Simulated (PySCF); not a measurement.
**Distorted geometries of [OsO2(CN)2]2+**

[OsO2(CN)2]2+ (singlet). PySCF 2.14.0, RKS BP86, Os def2-SVP with ECP60, O def2-SVP, C def2-SVP, N def2-SVP; non-relativistic Hamiltonian with scalar-relativistic core potentials where named; density fitting; no spin-orbit coupling. Relaxed geometry:

```xyz
7

Os    0.0000    0.0000    0.1779
O     0.9883    0.9883    1.1217
O    -0.9883   -0.9883    1.1217
C     1.1240   -1.1240   -0.9568
N     1.7773   -1.7773   -1.7306
C    -1.1240    1.1240   -0.9568
N    -1.7773    1.7773   -1.7306
```

Task: Order these distorted geometries by energy above the relaxed one, lowest first.
A.
```xyz
7

Os    0.1505    0.0764    0.3659
O     1.0699    1.0236    0.9940
O    -1.1273   -0.9689    1.0564
C     1.1452   -1.0145   -0.8130
N     1.7087   -1.9539   -1.7545
C    -1.0043    1.0154   -1.0547
N    -1.9428    1.8219   -1.7474
```
B.
```xyz
7

Os    0.0113   -0.0064    0.1922
O     0.9601    0.9389    1.0860
O    -0.9657   -0.9633    1.0477
C     1.1223   -1.0965   -0.9027
N     1.7546   -1.7789   -1.6802
C    -1.1195    1.0812   -0.9462
N    -1.7631    1.8250   -1.7503
```
C.
```xyz
7

Os    0.0254   -0.0426    0.1416
O     1.0077    0.9712    1.0782
O    -0.9876   -0.9825    1.1693
C     1.0967   -1.1112   -0.9558
N     1.7871   -1.8011   -1.7292
C    -1.1425    1.1767   -0.9387
N    -1.7868    1.7895   -1.7189
```

Result: C (0.26 eV), B (0.61 eV), A (5.81 eV).

Task: Which forces (eV/Å) act in the one that lies 0.26 eV up?

Result: 
```
Os  -2.72  1.76  2.38
O   -0.02 -0.36 -0.34
O    1.01  0.62 -1.14
C    2.83 -2.95 -3.05
N   -1.65  1.66  1.84
C    1.65 -1.82  1.59
N   -1.10  1.10 -1.28
```
Forces carry noise of the integration grid, about 0.01 to 0.03 eV/Å.

Run times: 4 timed runs behind this (inputs of 7 atoms) needed 5 to 69 s of wall time each, on 2 threads of Arm Neoverse V2. The hosts were shared, so the times are rough.
